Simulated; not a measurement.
Species: the curium ion Cm4+. Configuration: [Hg] 5f6 6p5.5 6f0.5 (fractional occupations, a model configuration).

All-electron calculation, scalar-relativistic Kohn-Sham, BLYP, spin-unpolarised, spherical densities, point nucleus. Program: a radial shooting solver on a logarithmic mesh with Libxc functionals.

Energy parts (eV):
total: -849629.29
kinetic: 1020841.68
electron-nucleus: -2166240.22
Hartree: 309641.14
exchange-correlation: -13871.89

Orbitals (lengths in bohr, moments of r in powers of bohr; r(90%) holds 90 % of the orbital's charge):
orbital,occ.,eigenvalue (eV),r(90%)
1s,2,-129041.0,0.0238
2s,2,-24567.07,0.0840
2p,6,-20071.65,0.0830
3s,2,-6323.356,0.204
3p,6,-5089.388,0.215
3d,10,-4095.185,0.203
4s,2,-1686.830,0.427
4p,6,-1284.871,0.467
4d,10,-906.8287,0.495
4f,14,-514.9595,0.505
5s,2,-418.8106,0.863
5p,6,-291.7255,0.982
5d,10,-164.9722,1.16
5f,6,-49.1312,1.77
6s,2,-97.8693,1.86
6p,5.5,-65.8496,2.27
6f,0.5,-17.3143,5.53

The highest occupied level is 6f at -17.314 eV. The density falls to 0.001 e/bohr^3 at r = 3.82 bohr.

Timing: the run behind this took 0.17 s on one thread (processor not recorded).
